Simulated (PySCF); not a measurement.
Isomers of C5H10O3Si.

All values: PBE0/pcSseg-1 (PySCF) at GFN2-xTB geometries, gas phase, one conformer each.

Question: Rank by the highest IAO charge on any atom, lowest value first.
A. `[CH3:1][C@@H:2]1[CH2:3][O:4][C:5](=[O:6])[O:7][C@@H:8]1[SiH3:9]` with C1–C2–C3–O4 -175°, C2–C3–O4–C5 24°, C3–O4–C5–O6 -178°, O4–C5–O7–C8 4°
B. `[CH3:1][O:2][C@@H:3]1[C@@H:4]([SiH3:5])[C@H:6]1[O:7][CH:8]=[O:9]` with C1–O2–C3–C4 154°, C4–C6–O7–C8 159°, C6–O7–C8–O9 0°
C. `[CH3:1][CH2:2][C@H:3]1[O:4][C:5](=[O:6])[O:7][CH2:8][SiH2:9]1` with C1–C2–C3–O4 59°, C2–C3–O4–C5 63°, C3–O4–C5–O6 -137°, O4–C5–O7–C8 25°, C5–O7–C8–Si9 -58°
D. `[CH3:1][O:2][C:3](=[O:4])[Si@@H:5]1[CH2:6][CH2:7][CH2:8][O:9]1` with C1–O2–C3–O4 1°, O2–C3–Si5–C6 -127°, C3–Si5–C6–C7 -138°, Si5–C6–C7–C8 35°, C6–C7–C8–O9 -37°, C7–C8–O9–Si5 19°
E. `[CH3:1][O:2][C:3](=[O:4])[O:5][C@H:6]1[CH2:7][CH2:8][SiH2:9]1` with C1–O2–C3–O4 -1°, O2–C3–O5–C6 -178°, C3–O5–C6–C7 88°, O5–C6–C7–C8 128°, C6–C7–C8–Si9 -11°, C7–C8–Si9–C6 9°, O5–C6–Si9–C8 -126°
F. `[CH3:1]/[CH:2]=[C:3](/[SiH3:4])[O:5][C:6](=[O:7])[O:8][CH3:9]` with C2–C3–O5–C6 174°, C3–O5–C6–O7 -1°, O5–C6–O8–C9 179°

Answer: B (+0.619 e), A (+0.654 e), F (+0.673 e), C (+0.724 e), E (+0.743 e), D (+1.089 e).

Question: Rank by the lowest Hirshfeld charge on any atom, highest value first.
A. `[CH3:1]/[CH:2]=[C:3](/[SiH3:4])[O:5][C:6](=[O:7])[O:8][CH3:9]` with C2–C3–O5–C6 174°, C3–O5–C6–O7 -1°, O5–C6–O8–C9 179°
B. `[CH3:1][O:2][CH2:3][C@H:4]1[O:5][CH2:6][C:7](=[O:8])[SiH2:9]1` with C1–O2–C3–C4 174°, O2–C3–C4–O5 -149°, C3–C4–O5–C6 165°, C4–O5–C6–C7 -43°, O5–C6–C7–O8 -166°, C6–C7–Si9–C4 8°
C. `[CH3:1][O:2][C:3](=[O:4])[O:5][C@H:6]1[CH2:7][CH2:8][SiH2:9]1` with C1–O2–C3–O4 -1°, O2–C3–O5–C6 -178°, C3–O5–C6–C7 88°, O5–C6–C7–C8 128°, C6–C7–C8–Si9 -11°, C7–C8–Si9–C6 9°, O5–C6–Si9–C8 -126°
D. `[CH3:1][O:2][C@@H:3]1[C@@H:4]([SiH3:5])[C@H:6]1[O:7][CH:8]=[O:9]` with C1–O2–C3–C4 154°, C4–C6–O7–C8 159°, C6–O7–C8–O9 0°
E. `[CH2:1]=[CH:2][O:3][SiH2:4][CH2:5][C:6](=[O:7])[O:8][CH3:9]` with C1–C2–O3–Si4 2°, C2–O3–Si4–C5 -179°, O3–Si4–C5–C6 -173°, Si4–C5–C6–O7 97°, C5–C6–O8–C9 176°
F. `[CH3:1][C@@H:2]1[CH2:3][O:4][C:5](=[O:6])[O:7][C@@H:8]1[SiH3:9]` with C1–C2–C3–O4 -175°, C2–C3–O4–C5 24°, C3–O4–C5–O6 -178°, O4–C5–O7–C8 4°

Answer: A (-0.216 e), B (-0.232 e), D (-0.247 e), E (-0.266 e), C (-0.278 e), F (-0.302 e).

Question: Rank by HOMO–LUMO gap, lowest first.
A. `[CH3:1][O:2][C:3](=[O:4])[O:5][C@H:6]1[CH2:7][CH2:8][SiH2:9]1` with C1–O2–C3–O4 -1°, O2–C3–O5–C6 -178°, C3–O5–C6–C7 88°, O5–C6–C7–C8 128°, C6–C7–C8–Si9 -11°, C7–C8–Si9–C6 9°, O5–C6–Si9–C8 -126°
B. `[CH3:1][O:2][C:3](=[O:4])[Si@@H:5]1[CH2:6][CH2:7][CH2:8][O:9]1` with C1–O2–C3–O4 1°, O2–C3–Si5–C6 -127°, C3–Si5–C6–C7 -138°, Si5–C6–C7–C8 35°, C6–C7–C8–O9 -37°, C7–C8–O9–Si5 19°
C. `[CH3:1][O:2][CH2:3][C@H:4]1[O:5][CH2:6][C:7](=[O:8])[SiH2:9]1` with C1–O2–C3–C4 174°, O2–C3–C4–O5 -149°, C3–C4–O5–C6 165°, C4–O5–C6–C7 -43°, O5–C6–C7–O8 -166°, C6–C7–Si9–C4 8°
D. `[CH3:1][CH2:2][C@H:3]1[O:4][C:5](=[O:6])[O:7][CH2:8][SiH2:9]1` with C1–C2–C3–O4 59°, C2–C3–O4–C5 63°, C3–O4–C5–O6 -137°, O4–C5–O7–C8 25°, C5–O7–C8–Si9 -58°
E. `[CH2:1]=[CH:2][O:3][SiH2:4][CH2:5][C:6](=[O:7])[O:8][CH3:9]` with C1–C2–O3–Si4 2°, C2–O3–Si4–C5 -179°, O3–Si4–C5–C6 -173°, Si4–C5–C6–O7 97°, C5–C6–O8–C9 176°
F. `[CH2:1]=[CH:2][C@H:3]([SiH3:4])[O:5][C:6](=[O:7])[O:8][CH3:9]` with C1–C2–C3–Si4 -89°, C2–C3–O5–C6 -155°, C3–O5–C6–O7 -2°, O5–C6–O8–C9 -179°

Answer: C (5.11 eV), B (6.78 eV), F (7.15 eV), E (7.32 eV), D (7.86 eV), A (8.11 eV).

All values together:

```
                           SMILES  μ (D)  HOMO (eV)  LUMO (eV)  lowest IAO charge (e)  highest IAO charge (e)  lowest Hirshfeld charge (e)  highest Hirshfeld charge (e)
          O=C1CO[C@H](CCO)[SiH2]1   5.31      -5.93      -0.86             -0.526 (O)             +0.671 (Si)                   -0.241 (O)                   +0.291 (Si)
          CC[C@H]1OC(=O)OC[SiH2]1   5.26      -7.84       0.01             -0.453 (O)             +0.724 (Si)                   -0.283 (O)                   +0.343 (Si)
          COC(=O)O[C@H]1CC[SiH2]1   0.70      -7.97       0.14             -0.544 (C)             +0.743 (Si)                   -0.278 (O)                   +0.355 (Si)
CO[C@@H]1[C@@H]([SiH3])[C@H]1OC=O   0.90      -7.26      -0.04             -0.446 (O)             +0.619 (Si)                   -0.247 (O)                   +0.314 (Si)
          COC[C@H]1OCC(=O)[SiH2]1   3.70      -6.27      -1.16             -0.396 (O)             +0.668 (Si)                   -0.232 (O)                   +0.311 (Si)
         C=C[C@H]([SiH3])OC(=O)OC   0.28      -7.37      -0.22             -0.516 (O)              +0.660 (C)                   -0.271 (O)                   +0.306 (Si)
             COC(=O)[Si@@H]1CCCO1   1.81      -7.48      -0.71             -0.650 (O)             +1.089 (Si)                   -0.253 (O)                   +0.415 (Si)
           C/C=C(/[SiH3])OC(=O)OC   2.00      -7.13      -0.08             -0.494 (O)              +0.673 (C)                   -0.216 (O)                    +0.277 (C)
    C[C@@H]1COC(=O)O[C@@H]1[SiH3]   6.47      -8.05       0.26             -0.473 (O)              +0.654 (C)                   -0.302 (O)                   +0.310 (Si)
               C=CO[SiH2]CC(=O)OC   1.93      -7.19       0.14             -0.599 (C)             +1.025 (Si)                   -0.266 (O)                   +0.412 (Si)
```

Conformers: `[O:1]=[C:2]1[CH2:3][O:4][C@H:5]([CH2:6][CH2:7][OH:8])[SiH2:9]1` with O4–C5–C6–C7 -173°, C5–C6–C7–O8 58°, C6–C7–O8–H -169°, O1–C2–C3–O4 -166°, C2–C3–O4–C5 -42°, C3–O4–C5–C6 168°, O4–C5–Si9–C2 -29°; `[CH3:1][CH2:2][C@H:3]1[O:4][C:5](=[O:6])[O:7][CH2:8][SiH2:9]1` with C1–C2–C3–O4 59°, C2–C3–O4–C5 63°, C3–O4–C5–O6 -137°, O4–C5–O7–C8 25°, C5–O7–C8–Si9 -58°; `[CH3:1][O:2][C:3](=[O:4])[O:5][C@H:6]1[CH2:7][CH2:8][SiH2:9]1` with C1–O2–C3–O4 -1°, O2–C3–O5–C6 -178°, C3–O5–C6–C7 88°, O5–C6–C7–C8 128°, C6–C7–C8–Si9 -11°, C7–C8–Si9–C6 9°, O5–C6–Si9–C8 -126°; `[CH3:1][O:2][C@@H:3]1[C@@H:4]([SiH3:5])[C@H:6]1[O:7][CH:8]=[O:9]` with C1–O2–C3–C4 154°, C4–C6–O7–C8 159°, C6–O7–C8–O9 0°; `[CH3:1][O:2][CH2:3][C@H:4]1[O:5][CH2:6][C:7](=[O:8])[SiH2:9]1` with C1–O2–C3–C4 174°, O2–C3–C4–O5 -149°, C3–C4–O5–C6 165°, C4–O5–C6–C7 -43°, O5–C6–C7–O8 -166°, C6–C7–Si9–C4 8°; `[CH2:1]=[CH:2][C@H:3]([SiH3:4])[O:5][C:6](=[O:7])[O:8][CH3:9]` with C1–C2–C3–Si4 -89°, C2–C3–O5–C6 -155°, C3–O5–C6–O7 -2°, O5–C6–O8–C9 -179°; `[CH3:1][O:2][C:3](=[O:4])[Si@@H:5]1[CH2:6][CH2:7][CH2:8][O:9]1` with C1–O2–C3–O4 1°, O2–C3–Si5–C6 -127°, C3–Si5–C6–C7 -138°, Si5–C6–C7–C8 35°, C6–C7–C8–O9 -37°, C7–C8–O9–Si5 19°; `[CH3:1]/[CH:2]=[C:3](/[SiH3:4])[O:5][C:6](=[O:7])[O:8][CH3:9]` with C2–C3–O5–C6 174°, C3–O5–C6–O7 -1°, O5–C6–O8–C9 179°; `[CH3:1][C@@H:2]1[CH2:3][O:4][C:5](=[O:6])[O:7][C@@H:8]1[SiH3:9]` with C1–C2–C3–O4 -175°, C2–C3–O4–C5 24°, C3–O4–C5–O6 -178°, O4–C5–O7–C8 4°; `[CH2:1]=[CH:2][O:3][SiH2:4][CH2:5][C:6](=[O:7])[O:8][CH3:9]` with C1–C2–O3–Si4 2°, C2–O3–Si4–C5 -179°, O3–Si4–C5–C6 -173°, Si4–C5–C6–O7 97°, C5–C6–O8–C9 176°.

Run times: 10 timed runs behind this (PBE0/pcSseg-1 NMR shielding; inputs of 19 atoms) needed 33 s to 2.6 min of wall time each (median 73 s), on one thread of various AMD EPYC, Arm Neoverse and Intel Xeon processors. The hosts were shared with other jobs, which can slow a run.
